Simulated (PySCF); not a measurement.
# Calculated properties of Nb(NMe)(OH)3, `C[N]=[Nb]([OH])([OH])[OH]`

Species: Nb(NMe)(OH)3, CH6NNbO3 (singlet state).
Geometry (PBE0-D3(BJ)/def2-SVP, Å), atoms numbered from 1 in this order:
```
atom  x, y, z in Å
Nb1    0.0396   -0.0050   -0.9940
N2     0.0000   -0.0024    0.7534
C3     0.0170    0.0028    2.1698
H4     0.6589   -0.8039    2.5663
H5     0.4094    0.9576    2.5629
H6    -0.9943   -0.1403    2.5919
O7     1.8712    0.3404   -1.4645
H8     2.1922    0.4042   -2.3702
O9    -1.1116    1.3548   -1.6690
H10   -1.6508    2.0286   -1.2472
O11   -0.5406   -1.6994   -1.6444
H12   -0.7755   -2.5203   -1.2042
```

**PBE0-D3(BJ)/def2-SVP geometry optimisation, gas phase, def2 core potentials past Kr (PySCF)**

```
Rotational constants A, B, C : 2.811, 1.685, 1.681 GHz
```

PBE0/def2-SVPD ground state, ΔSCF and vertical TDDFT (core frozen in the response) (PySCF):

```
Dipole moment                                          : 1.25 D
HOMO energy                                            : -7.16 eV
LUMO energy                                            : -0.44 eV
HOMO–LUMO gap                                          : 6.72 eV
Lowest singlet excitation                              : 4.99 eV (248 nm, f = 0.000)
Strongest line among the 10 lowest singlet transitions : S5 at 5.75 eV (216 nm, f = 0.026)
Lowest triplet excitation (Tamm–Dancoff)               : 4.31 eV
Static isotropic polarisability                        : 76.6 au
Vertical ionisation energy                             : 8.98 eV
```

From PBE0/pcSseg-1 (def2-TZVP on Nb) ground state and GIAO shieldings (PySCF):

```
Lowest Mulliken atomic charge                       : -0.68 e on N2
Highest Mulliken atomic charge                      : +1.44 e on Nb1
13C chemical shifts (computed TMS as zero) by class : 51.0 (C3) ppm
1H chemical shifts (computed TMS as zero) by class  : 5.77 (H8/H10/H12), 3.49 (H4/H5/H6) ppm
Mayer bond orders between heavy atoms               : Nb1–N2 2.03, Nb1–O7 0.96, Nb1–O9 1.00, Nb1–O11 1.00, N2–C3 0.98
```

Monoisotopic mass (most abundant isotopes): 172.9411 u.

In wavenumbers S1 is 40300 cm⁻¹ (1 eV = 8065.54 cm⁻¹). The largest Löwdin shares of the HOMO are 0.48 on N2, 0.17 on Nb1, 0.12 on O7 and 0.11 on C3. The principal polarisabilities are 66.7, 68.9 and 94.3 au; their mean is the isotropic value. The ΔSCF ionisation energy exceeds −ε(HOMO) by 1.82 eV with PBE0. S1 lies 1.73 eV below the HOMO–LUMO gap. The rotational constants are those of a nearly prolate symmetric top. The largest Löwdin shares of the LUMO are 0.58 on Nb1, 0.08 on O9, 0.07 on O11 and 0.07 on N2. The polarisability is 11.35 Å³ as a volume (1 au = 0.148185 Å³).

Atoms past krypton carry effective core potentials; spin–orbit coupling is left out. Atoms bound to Nb lack the heavy atom's spin–orbit term in their shielding, so their NMR values are less reliable. NMR classes are plain means over equivalent atoms (diastereotopic ones count apart unless rotation or inversion swaps them), as if these changed places fast; in this geometry the members of some classes differ.

Wall-clock times with 12 atoms in the input: PBE0/pcSseg-1 Nb:def2-TZVP NMR shielding, 28 s; PBE0-D3(BJ)/def2-SVP geometry optimisation, 1.8 min; TDDFT PBE0/def2-SVPD, 1.8 min. They ran on one thread of Arm Neoverse V1. The times give a sense of scale, and aren't a controlled comparison. The hosts were shared with other jobs.
